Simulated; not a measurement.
Relaxation of CH12O4Si4 (21 atoms, charge 0, multiplicity 1), to a largest force component of 0.02 eV/Å in at most 40 steps.

Level of theory: RKS r2SCANh-D4/STO-3G.

```xyz
21
Properties=species:S:1:pos:R:3:forces:R:3
Si 0.000 0.000 0.000 -0.89 -0.54 -0.29
O 0.000 0.000 1.680 2.10 0.26 0.07
C -1.111 -0.344 2.494 -0.90 1.53 -0.71
H -1.814 -0.978 1.914 -0.39 1.79 1.66
H -0.758 -0.904 3.386 -0.19 -0.02 -0.08
H -1.631 0.581 2.821 -0.13 0.01 0.39
O 1.584 0.000 -0.559 -0.81 0.88 0.32
Si 2.491 -1.376 -0.887 -0.34 -0.38 0.10
H 1.660 -2.352 -1.586 0.34 0.02 0.12
H 3.632 -1.020 -1.725 -0.37 0.06 0.28
H 2.969 -1.954 0.366 -0.02 -0.01 -0.29
O -0.791 1.371 -0.559 0.89 -0.04 0.12
Si -2.400 1.426 -1.040 0.07 -0.45 0.04
H -3.212 0.642 -0.114 -0.06 0.18 -0.27
H -2.862 2.811 -1.038 0.25 -0.36 0.03
H -2.527 0.874 -2.385 -0.16 0.13 0.25
O -0.791 -1.371 -0.559 0.09 0.18 -0.32
Si -1.673 -2.433 0.398 0.36 -1.13 -0.32
H -1.263 -2.287 1.792 0.03 -2.35 -1.11
H -3.096 -2.132 0.276 0.26 -0.11 0.14
H -1.426 -3.804 -0.040 -0.12 0.33 -0.12
```

Task: Where does it end, and by what steps?

Result: The run ended unconverged. Limits of this set-up: minimal basis. After 39 steps the energy has fallen by 1.685 eV; H19 moved furthest, 2.20 Å.

| step | energy less start (eV) | largest force component (eV/Å) | accepted |
| --- | --- | --- | --- |
| 0 | 0.0000 | 2.351 | yes |
| 2 | -1.1954 | 0.589 | yes |
| 4 | -1.4933 | 0.562 | yes |
| 6 | -1.5954 | 0.165 | yes |
| 8 | -1.6230 | 0.270 | yes |
| 10 | -1.6405 | 0.020 | yes |
| 12 | -1.6460 | 0.062 | yes |
| 14 | -1.6474 | 0.328 | no |
| 16 | -1.6594 | 0.095 | yes |
| 18 | -1.6626 | 0.052 | yes |
| 20 | -1.6641 | 0.039 | yes |
| 22 | -1.6648 | 0.047 | yes |
| 24 | -1.6656 | 0.075 | yes |
| 26 | -1.6667 | 0.076 | yes |
| 28 | -1.6677 | 0.213 | no |
| 30 | -1.6703 | 0.095 | yes |
| 32 | -1.6722 | 0.112 | yes |
| 34 | -1.6744 | 0.294 | no |
| 36 | -1.6776 | 0.032 | yes |
| 38 | -1.6846 | 0.129 | yes |
| 39 | -1.6852 | 0.291 | yes |

```xyz
21
Properties=species:S:1:pos:R:3
Si -0.327 -0.317 -0.185
O -0.005 -0.883 1.397
C -0.667 -0.100 2.424
H -1.775 -0.139 2.362
H -0.376 -0.520 3.404
H -0.377 0.971 2.416
O 1.136 -0.328 -0.983
Si 2.445 -1.120 -0.232
H 2.147 -2.512 0.093
H 3.512 -1.088 -1.206
H 2.896 -0.445 0.982
O -0.986 1.211 -0.241
Si -2.499 1.368 -0.996
H -3.533 0.592 -0.339
H -2.837 2.767 -0.877
H -2.469 1.013 -2.400
O -1.439 -1.323 -0.937
Si -1.858 -2.775 -0.166
H -0.705 -3.609 0.120
H -2.571 -2.539 1.078
H -2.732 -3.473 -1.079
```

Time of the run: 2.6 min on 2 threads of Intel(R) Xeon(R) 6975P-C (Granite Rapids), with other jobs on the host, peak memory 0.3 GiB.
